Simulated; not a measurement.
Bh, configuration [Rn] 5f12 6d5 7s2 7p2 (not the ground configuration).

Calculated with a radial shooting solver on a logarithmic mesh with Libxc functionals: Dirac Kohn-Sham, PBEsol, spin-unpolarised, spherical densities, finite nucleus; open shells are shared between the two j in proportion to 2j + 1; Fermi nuclear charge, rms radius 5.97 fm (estimated from 0.836 A^(1/3) + 0.57 fm).

Energy parts (hartree):
| part | energy |
|---|---|
| total | -41780.0406 |
| kinetic | 56839.8114 |
| electron-nucleus | -113053.0817 |
| Hartree | 15062.9914 |
| exchange-correlation | -629.7616 |

Orbitals (lengths in bohr, moments of r in powers of bohr; <r^-3> diverges for s and p1/2; r(90%) holds 90 % of the orbital's charge):
orbital	occ.	eigenvalue (hartree)	<1/r>	<r^-3>	r(90%)
1s1/2	2	-6218.601	166.1	-	0.0202
2s1/2	2	-1236.457	43.77	-	0.0706
2p1/2	2	-1202.006	44.10	-	0.0600
2p3/2	4	-893.8369	27.21	62070	0.0767
3s1/2	2	-327.3507	15.53	-	0.172
3p1/2	2	-310.7672	15.52	-	0.164
3p3/2	4	-237.0517	11.02	16490	0.195
3d3/2	4	-211.0058	10.92	2979	0.173
3d5/2	6	-197.6960	10.19	2063	0.181
4s1/2	2	-91.39205	6.637	-	0.357
4p1/2	2	-83.42337	6.549	-	0.355
4p3/2	4	-62.80826	5.014	4724	0.412
4d3/2	4	-50.32962	4.846	827.4	0.411
4d5/2	6	-46.84298	4.584	553.5	0.426
4f5/2	6	-30.42149	4.363	148.1	0.412
4f7/2	8	-29.41585	4.266	135.3	0.419
5s1/2	2	-23.00396	3.054	-	0.699
5p1/2	2	-19.54246	2.948	-	0.719
5p3/2	4	-13.83745	2.355	1301	0.836
5d3/2	4	-8.77064	2.148	202.5	0.910
5d5/2	6	-7.93673	2.041	132.7	0.948
5f5/2	5.14286	-2.08281	1.640	24.48	1.21
5f7/2	6.85714	-1.92270	1.599	21.93	1.24
6s1/2	2	-4.11809	1.338	-	1.46
6p1/2	2	-2.93621	1.227	-	1.59
6p3/2	4	-1.81839	0.9735	239.7	1.92
6d3/2	2	-0.48446	0.7197	22.54	2.69
6d5/2	3	-0.39538	0.6709	13.78	2.90
7s1/2	2	-0.42538	0.4964	-	3.74
7p1/2	0.666667	-0.19157	0.3959	-	4.78
7p3/2	1.33333	-0.09570	0.2968	18.13	6.38

The highest occupied level is 7p3/2 at -2.604 eV. Summed over all electrons, <r^2> = 103.5 bohr^2, which gives a Langevin (diamagnetic) susceptibility term of -82 x 10^-6 cm^3/mol. The density falls to 0.001 e/bohr^3 at r = 5.11 bohr. The electron density at the nucleus is 2.241e+07 e/bohr^3.

The calculation behind this took 0.24 s of wall time on one thread (processor not recorded).
